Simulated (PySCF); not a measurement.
In(H)(Cl)2(HOMe) (CH₅Cl₂InO), SMILES CO.[Cl][InH][Cl] (of its parts, which are bonded in the computed structure), neutral, multiplicity 1.

Geometry optimised at PBE-D3(BJ)/def2-SVP. The def2 effective core potentials stand for the cores of In; spin–orbit coupling is left out.

These are PBE-D3(BJ)/def2-SVP in PySCF 2.14.0 values and carry that method's errors.

Frequencies are harmonic and unscaled.

Computed vibrational spectrum:
| mode | ν (cm⁻¹) | IR (km/mol) | moving atoms (share of kinetic energy) |
|---|---|---|---|
| 1 | 68 | 5.5 | Cl 31 %, C 30 %, H 29 % |
| 2 | 85 | 1.2 | Cl 53 %, C 17 %, H 14 %, O 8 % |
| 3 | 103 | 4.6 | Cl 61 %, In 16 %, H 12 %, C 8 % |
| 4 | 111 | 10.0 | H 68 %, Cl 18 %, In 8 % |
| 5 | 155 | 3.5 | O 37 %, H 26 %, C 15 %, In 14 %, Cl 9 % |
| 6 | 185 | 3.3 | O 37 %, C 30 %, H 19 % |
| 7 | 280 | 34.1 | O 67 %, H 12 %, Cl 11 %, In 9 % |
| 8 | 332 | 30.5 | Cl 70 %, In 17 %, O 10 % |
| 9 | 342 | 71.1 | Cl 70 %, In 27 % |
| 10 | 409 | 40.0 | H 95 % |
| 11 | 446 | 68.2 | H 94 % |
| 12 | 695 | 153.5 | H 93 % |
| 13 | 1017 | 95.6 | C 49 %, O 46 % |
| 14 | 1074 | 51.3 | H 89 %, C 9 % |
| 15 | 1136 | 0.5 | H 77 %, C 18 % |
| 16 | 1310 | 46.9 | H 80 %, C 13 % |
| 17 | 1410 | 1.7 | H 91 %, C 9 % |
| 18 | 1418 | 8.4 | H 95 % |
| 19 | 1429 | 16.0 | H 97 % |
| 20 | 1800 | 100.9 | H 99 % |
| 21 | 2971 | 35.9 | H 97 % |
| 22 | 3069 | 7.5 | H 90 %, C 10 % |
| 23 | 3099 | 6.7 | H 90 %, C 10 % |
| 24 | 3475 | 169.4 | H 94 % |
